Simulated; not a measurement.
Species: Nd III. Configuration: [Xe] 4f4.

Calculated with a radial shooting solver on a logarithmic mesh with Libxc functionals: scalar-relativistic Kohn-Sham, AM05, spin-unpolarised, spherical densities, finite nucleus; Fermi nuclear charge, rms radius 4.9123 fm.

Energy parts (hartree):
total: -9616.2419
kinetic: 10231.5887
electron-nucleus: -23333.7365
Hartree: 3701.1235
exchange-correlation: -215.2176

Orbitals (lengths in bohr, moments of r in powers of bohr; <r^-3> diverges for s and p1/2; r(max) is where P^2 peaks):
1s: occ. 2; eigenvalue (hartree) -1593.827; <r^4> 1.530e-06; <r^2> 0.0007609; r(max) 0.01511
2s: occ. 2; eigenvalue (hartree) -258.2346; <r^4> 0.0002493; <r^2> 0.01205; r(max) 0.08556
2p: occ. 6; eigenvalue (hartree) -230.9878; <r^4> 0.0001834; <r^-3> 9006; <r^2> 0.009631; r(max) 0.06894
3s: occ. 2; eigenvalue (hartree) -56.37404; <r^4> 0.009963; <r^2> 0.08119; r(max) 0.2440
3p: occ. 6; eigenvalue (hartree) -47.77982; <r^4> 0.01040; <r^-3> 1833; <r^2> 0.08119; r(max) 0.2389
3d: occ. 10; eigenvalue (hartree) -35.83663; <r^4> 0.008493; <r^-3> 250.5; <r^2> 0.06885; r(max) 0.1960
4s: occ. 2; eigenvalue (hartree) -11.57224; <r^4> 0.2530; <r^2> 0.4168; r(max) 0.5652
4p: occ. 6; eigenvalue (hartree) -8.75614; <r^4> 0.3327; <r^-3> 400.1; <r^2> 0.4711; r(max) 0.5900
4d: occ. 10; eigenvalue (hartree) -4.75242; <r^4> 0.5533; <r^-3> 44.96; <r^2> 0.5813; r(max) 0.6187
5s: occ. 2; eigenvalue (hartree) -1.96392; <r^4> 8.707; <r^2> 2.428; r(max) 1.320
5p: occ. 6; eigenvalue (hartree) -1.28525; <r^4> 16.85; <r^-3> 54.64; <r^2> 3.316; r(max) 1.497
4f: occ. 4; eigenvalue (hartree) -0.53694; <r^4> 7.632; <r^-3> 4.944; <r^2> 1.583; r(max) 0.6634

The highest occupied level is 4f at -14.611 eV. The electron density at the nucleus is 4.71e+05 e/bohr^3 (large components only). The density falls to 0.001 e/bohr^3 at r = 3.59 bohr.

The run behind this took 0.17 s of wall time on one thread (processor not recorded).
